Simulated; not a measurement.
Born–Oppenheimer molecular dynamics of CHAlFN (5 atoms, charge 0, multiplicity 1). It starts from a relaxed structure.

Method: UHF/def2-SVP.

```yaml
ensemble: NVT, Langevin thermostat
time_step: 0.5 fs
steps_asked: 150
set_temperature: 500 K
friction: 0.05 /fs
seed: 856499
```

First frame:

```xyz
5
Properties=species:S:1:pos:R:3
N 2.002 -1.005 0.855
C 1.052 -0.533 0.442
Al -0.580 0.288 -0.218
F -0.871 0.108 -1.825
H -1.554 1.067 0.704
```

Question: What does the run give?

Answer: All steps were run.

| Property | Result |
| --- | --- |
| steps done | 150 |
| time covered | 75 fs |
| mean temperature over the second half | 487 K |
| spread of the potential energy over the second half | 5.9 meV per atom |
| mean potential energy of the second half above the start | 23.1 meV per atom |

A run of 0.075 ps of so small a system gives no equilibrium averages.

Question: What happens to the structure?

Answer: The same pairs are bonded in the first frame and the last. Pairs count as bonded within 1.25 times the sum of covalent radii (0.12 Å more for H–H). This is one draw of velocities; another would differ in detail.

Question: How do temperature and energy run in time?

Answer: 
| time (fs) | T (K) | potential energy less start (eV) |
| --- | --- | --- |
| 0.0 | 400 | 0.000 |
| 3.5 | 269 | 0.094 |
| 7.0 | 456 | 0.068 |
| 10.5 | 215 | 0.145 |
| 14.0 | 308 | 0.143 |
| 17.5 | 432 | 0.083 |
| 21.0 | 462 | 0.175 |
| 24.5 | 516 | 0.154 |
| 28.0 | 291 | 0.257 |
| 31.5 | 421 | 0.167 |
| 35.0 | 232 | 0.249 |
| 38.5 | 553 | 0.102 |
| 42.0 | 374 | 0.114 |
| 45.5 | 640 | 0.055 |
| 49.0 | 381 | 0.111 |
| 52.5 | 317 | 0.148 |
| 56.0 | 372 | 0.149 |
| 59.5 | 524 | 0.119 |
| 63.0 | 664 | 0.091 |
| 66.5 | 445 | 0.118 |
| 70.0 | 455 | 0.140 |
| 73.5 | 521 | 0.125 |

Run time: 100 s on 1 thread of Arm Neoverse V2, with other jobs on the host, peak memory 0.23 GiB.
